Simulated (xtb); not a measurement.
C₄H₃S, doublet, geometry from GFN2-xTB; GFN2-xTB (xtb).

A correct input:

Here is a job for xtb.
```
$ xtb mol.xyz --gfn 2 --chrg 0 --uhf 1 --json

# file mol.xyz
8

S     -0.00426082     0.01335767     1.14805323
C      0.01929047     1.29020021    -0.06753540
C     -0.01728820    -1.19482996    -0.08588622
C      0.01570540     0.73094110    -1.26843948
C     -0.00465609    -0.66848623    -1.33994694
H      0.03310944     2.31060780     0.24930890
H     -0.03364272    -2.22856990     0.19962805
H     -0.00960313    -1.24271139    -2.24694036
```

It converges to -13.20597 Eh.

Edit:
```diff
-C     -0.00465609    -0.66848623    -1.33994694
+C    -0.00465609   -0.66848623
```

Question: What does the program do after this edit?

Answer: The z coordinate of atom 5 was lost. The program stops before any SCF cycle: `-1- Error: Could not parse coordinates from xyz file`.

Edit:
```diff
-$ xtb mol.xyz --gfn 2 --chrg 0 --uhf 1 --json
+$ xtb mol.xyz --gfn 2 --chrg 1 --uhf 1 --json
```

Question: What does the program do after this edit?

Answer: The charge was typed as 1. The run ends without an error, but with the wrong result: -12.72267 Eh against -13.20597 Eh for the correct input (303.3 kcal/mol). Signs: gap 0.39 eV in place of 2.76 eV; gradient norm 0.083 Eh/bohr in place of 0.000 Eh/bohr.

Edit:
```diff
-$ xtb mol.xyz --gfn 2 --chrg 0 --uhf 1 --json
+$ xtb mol.xyz --gfn 3 --chrg 0 --uhf 1 --json
```

Question: What does the program do after this edit?

Answer: --gfn 3 names no method. The program accepts it and gives the same energy as the correct input, -13.20597 Eh, so here the slip does no harm.

Edit:
```diff
-$ xtb mol.xyz --gfn 2 --chrg 0 --uhf 1 --json
+$ xtb mol.xyz --gfn 2 --chrg 0 --uhf 1 --iterations 3 --json
```

Question: What happens when this is run?

Answer: --iterations 3 is too few SCF cycles. The run doesn't converge: `-1- scf: Self consistent charge iterator did not converge`.
